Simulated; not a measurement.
Species: Mn III. Configuration: [Ar] 3d4.5 4s0.5 (fractional occupations, a model configuration).

All-electron calculation, non-relativistic Kohn-Sham, Wu-Cohen GGA, spin-unpolarised, spherical densities, point nucleus. Program: a radial shooting solver on a logarithmic mesh with Libxc functionals.

Energy parts (hartree):
| part | energy |
|---|---|
| total | -1149.17511 |
| kinetic | 1148.27542 |
| electron-nucleus | -2713.67094 |
| Hartree | 466.83001 |
| exchange-correlation | -50.60959 |

Orbitals (lengths in bohr, moments of r in powers of bohr; r(90%) holds 90 % of the orbital's charge):
[
 {"orbital": "1s", "occ.": "2", "eigenvalue (hartree)": "-234.9496", "<1/r>": "24.51", "<r>": "0.06159", "r(90%)": "0.110"},
 {"orbital": "2s", "occ.": "2", "eigenvalue (hartree)": "-27.70267", "<1/r>": "5.218", "<r>": "0.2826", "r(90%)": "0.438"},
 {"orbital": "2p", "occ.": "6", "eigenvalue (hartree)": "-23.87129", "<1/r>": "5.170", "<r>": "0.2483", "r(90%)": "0.407"},
 {"orbital": "3s", "occ.": "2", "eigenvalue (hartree)": "-3.86200", "<1/r>": "1.645", "<r>": "0.8575", "r(90%)": "1.28"},
 {"orbital": "3p", "occ.": "6", "eigenvalue (hartree)": "-2.76454", "<1/r>": "1.523", "<r>": "0.9013", "r(90%)": "1.39"},
 {"orbital": "3d", "occ.": "4.5", "eigenvalue (hartree)": "-1.00660", "<1/r>": "1.198", "<r>": "1.100", "r(90%)": "1.87"},
 {"orbital": "4s", "occ.": "0.5", "eigenvalue (hartree)": "-0.73923", "<1/r>": "0.5133", "<r>": "2.558", "r(90%)": "3.76"},
 {"orbital": "4p", "occ.": "0", "eigenvalue (hartree)": "-0.53366", "<1/r>": "0.4290", "<r>": "3.031", "r(90%)": "4.49"}
]

The highest occupied level is 4s at -20.115 eV. Summed over all electrons, <r^2> = 18.75 bohr^2, which gives a Langevin (diamagnetic) susceptibility term of -14.9 x 10^-6 cm^3/mol.

The calculation behind this needed 0.12 s of wall time on one thread (processor not recorded).
